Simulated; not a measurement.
Harmonic frequencies (cm⁻¹) at PBE0-D4/def2-TZVP from the program: 282, 568, 710, 769, 818, 1011, 1037, 1591, 2134, 2204, 3554, 3653.

**Question.** Which molecule is it?
A. `N[AsH2]`
B. `C=C(Cl)[SeH]`
C. `CC1C=N1`
D. `N=C[O][AlH2]`

**Answer.** A.

Wall times of runs on species here: PBE0-D4/def2-TZVP vibrational analysis (4 runs), 45 s to 2.5 min each. They ran on 2 threads of Arm Neoverse V1 or Intel Xeon Platinum 8375C. Shared hosts; development build.
